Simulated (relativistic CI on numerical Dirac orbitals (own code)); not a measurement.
# Th XLII: sensitivity of the levels to the model

Base calculation: Dirac-Coulomb-Breit CI, separate exchange-only KLI orbitals for each configuration, model QED (radiative potential, 1s self-energy scaled to tabulated hydrogen-like ionisation energies), unscaled Slater integrals.

Configurations in the expansion (outside the closed core [Ar] 3d10): 4s2 4p6 4d10 4f3, 4s2 4p6 4d9 4f4, 4s2 4p6 4d10 4f2 5s, 4s2 4p5 4d10 4f4, 4s2 4p6 4d10 4f2 5p, 4s2 4p6 4d10 4f 5s2, 4s 4p6 4d10 4f4, 4s2 4p6 4d10 4f 5s 5p, 4s2 4p6 4d10 4f2 5d, 4s2 4p6 4d9 4f3 5s, 4s2 4p6 4d9 4f2 5s2, 4s2 4p6 4d10 4f2 6s, 4s 4p6 4d10 4f2 5s2. Levels of other configurations are missing.

Variants: (1) configuration mixing switched off. Shifts of the energy above 4s2 4p6 4d10 4f3 4I°_9/2, in cm⁻¹, for the lowest level and the first level of each name with at least 55 % of one term (blank where a level changes its place among those of its configuration and J or its character, or is not in the variant):

```
                    Level     Base   Δ(1)
 4s2 4p6 4d10 4f3 4I°_9/2        0      0
4s2 4p6 4d10 4f3 4I°_11/2    87440   -291
 4s2 4p6 4d10 4f3 4F°_5/2   140359  +2088
 4s2 4p6 4d10 4f3 4G°_7/2   167037  +2361
 4s2 4p6 4d10 4f3 4D°_1/2   187970  +2677
 4s2 4p6 4d10 4f3 2D°_5/2   265689  +1870
 4s2 4p6 4d10 4f3 4D°_7/2   276086  +3863
 4s2 4p6 4d10 4f3 2P°_1/2   281939  +2216
4s2 4p6 4d10 4f3 2I°_13/2   288090  +1101
4s2 4p6 4d10 4f3 2L°_17/2   294717  +1621
 4s2 4p6 4d10 4f3 2F°_7/2   359604  +5179
   4s2 4p6 4d9 4f4 6G_3/2  2326921   -774
```

At this charge energies of transitions that change n are usually good to better than 1 %, and those within a shell (Δn = 0) to a few per cent.

Ionisation energy from the two ground configurations alone: base 1896.46 eV. The NIST ASD value (theoretical) is 1910 eV.

LS names give the leading component of a level, which can be under half, so a name can repeat, a term be missing and a line seem to break the LS rules.

Time and hardware: of two timed runs behind this, the shorter took 2.7 s of wall time and the longer 2.8 s, on one thread (processor not recorded).
